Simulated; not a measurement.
A set of 12 reactions (ligand exchange), with CCSD(T)/CBS values in kJ/mol:

```json
{"reaction": "`OP([SiH3])[SiH3]` + `O[SiH2]S` → `[SiH3]O[SiH2]S` + `OP[SiH3]`", "ΔE": "-84.4"}
{"reaction": "`CO[SiH2]S[SiH](F)F` + `BN` → `BN[SiH2]OC` + `F[SiH](F)S`", "ΔE": "19.6"}
{"reaction": "`[F][GeH]([Cl])[GeH3]` + HI → `[F][GeH]([Cl])[I]` + GeH₄", "ΔE": "-48.3"}
{"reaction": "`[GeH3][NH]C1=C[SiH2]1` + `CSS` → `CS[S][GeH3]` + `NC1=C[SiH2]1`", "ΔE": "-36.4"}
{"reaction": "`C=NB(F)Cl` + `OC(F)(F)F` → `FB(Cl)OC(F)(F)F` + `C=N`", "ΔE": "-32.2"}
{"reaction": "`NC(=O)[SiH3]` + `NC(N)(F)F` → `NC(F)(F)N[SiH3]` + `NC=O`", "ΔE": "-62.3"}
{"reaction": "`N[SiH](F)CCl` + `CNC` → `CN(C)[SiH](N)F` + `CCl`", "ΔE": "-79.1"}
{"reaction": "`C[SiH2]C(F)(F)F` + NH₃ → `C[SiH2]N` + `FC(F)F`", "ΔE": "-70.6"}
{"reaction": "`O[SiH](O)[SiH2]Cl` + `C[SiH](O)O` → `C[SiH](O)O[SiH](O)O` + `[SiH3]Cl`", "ΔE": "-160.4"}
{"reaction": "`F[SiH]1C[N]1[GeH3]` + `OC(O)=S` → `OC(=S)[O][GeH3]` + `F[SiH]1CN1`", "ΔE": "-7.4"}
{"reaction": "`CC(C)(C)O[Si]Cl` + `[SiH3]N[SiH3]` → `[SiH3]N([SiH3])[Si]Cl` + `CC(C)(C)O`", "ΔE": "31.1"}
{"reaction": "`O/C([SiH3])=C\\Cl` + `[OH][Sn][F]` → `[F][Sn][O][SiH3]` + `O/C=C\\Cl`", "ΔE": "-111.9"}
```

Program: an electronic-structure code. Geometries: PBE0-D4/def2-TZVP. ΔE: electronic, gas phase. CBS: MP2 limit from def2 TZ/QZ plus the TZ coupled-cluster correction, frozen cores. This one scheme is used for every species. Double bonds are as drawn, so ΔE can hold a change between cis and trans. Functionals use def2-TZVPP. B3LYP here is the variant with VWN-RPA as its local correlation; programs differ in this. Elements past krypton have def2 core potentials. For Ge, I, Sn outer-core shells are correlated without core-valence functions, which leaves a few kJ/mol of doubt a bond. Scalar relativity is left out up to krypton. One conformer a species, not always the lowest.

(1) Give the mean, mean absolute and largest difference (level minus CCSD(T)/CBS, kJ/mol) for: r2SCAN-D4, B3LYP-D4, ωB97M-V, PBE, r2SCAN, B3LYP, HF/def2-TZVPP, MP2/def2-TZVPP, SCS-MP2/def2-TZVPP, CCSD/def2-TZVPP, HF/def2-QZVPP, MP2/def2-QZVPP, SCS-MP2/def2-QZVPP, MP2/CBS(def2). (An estimate is asked.)

The largest T1 diagnostic in the set is 0.018, for `[OH][Sn][F]` (customary mark 0.02).

CCSD(T)/CBS is a level of theory with its own doubt, and the functionals carry their triple-zeta basis error, so these figures describe this set and don't rank the functionals.

## Answers

(1) The calculation gave: 
```json
{"level": "r2SCAN-D4", "mean": "2.5", "mean absolute": "4.2", "largest": "7.7"}
{"level": "B3LYP-D4", "mean": "1.7", "mean absolute": "3.2", "largest": "9.6"}
{"level": "ωB97M-V", "mean": "0.2", "mean absolute": "2.0", "largest": "3.9"}
{"level": "PBE", "mean": "9.7", "mean absolute": "11.4", "largest": "29.9"}
{"level": "r2SCAN", "mean": "2.4", "mean absolute": "4.2", "largest": "7.6"}
{"level": "B3LYP", "mean": "1.7", "mean absolute": "5.1", "largest": "12.9"}
{"level": "HF/def2-TZVPP", "mean": "-10.4", "mean absolute": "13.7", "largest": "-30.4"}
{"level": "MP2/def2-TZVPP", "mean": "-2.4", "mean absolute": "3.6", "largest": "-8.5"}
{"level": "SCS-MP2/def2-TZVPP", "mean": "-3.6", "mean absolute": "5.1", "largest": "-10.7"}
{"level": "CCSD/def2-TZVPP", "mean": "-2.2", "mean absolute": "4.3", "largest": "-7.1"}
{"level": "HF/def2-QZVPP", "mean": "-11.1", "mean absolute": "14.7", "largest": "-32.9"}
{"level": "MP2/def2-QZVPP", "mean": "-2.2", "mean absolute": "3.5", "largest": "-7.1"}
{"level": "SCS-MP2/def2-QZVPP", "mean": "-3.4", "mean absolute": "4.7", "largest": "-10.3"}
{"level": "MP2/CBS(def2)", "mean": "-1.6", "mean absolute": "3.4", "largest": "-8.3"}
```

Wall times of runs on species here (2 to 16 atoms): PBE0-D4/def2-TZVPP single point (48 runs), 0.3 to 9.6 s each on 2 to 4 threads, plus one NVIDIA H100 GPU for 4 of the runs; r2SCAN-D4/def2-TZVPP single point (48 runs), 0.55 to 12 s each on 2 to 4 threads, plus one NVIDIA H100 GPU for 4 of the runs; wB97M-V/def2-TZVPP single point (48 runs), 0.9 to 27 s each on 2 to 4 threads, plus one NVIDIA H100 GPU for 4 of the runs; MP2/def2-QZVPP single point (36 runs), 2.5 to 61 s each on 2 to 4 threads, plus one NVIDIA H100 GPU for 6 of the runs; PBE0-D4/def2-TZVP relaxation (48 runs), 1.9 s to 1.8 min each on 2 to 4 threads, plus one NVIDIA H100 GPU for 6 of the runs; PBE0-D4/def2-TZVP vibrational analysis (35 runs), 3.6 s to 4 min each on 2 to 4 threads, plus one NVIDIA H100 GPU for 2 of the runs. They ran on various AMD EPYC, Arm Neoverse and Intel Xeon processors (where recorded). Some hosts and some GPUs were shared with other jobs. The program was a development build.
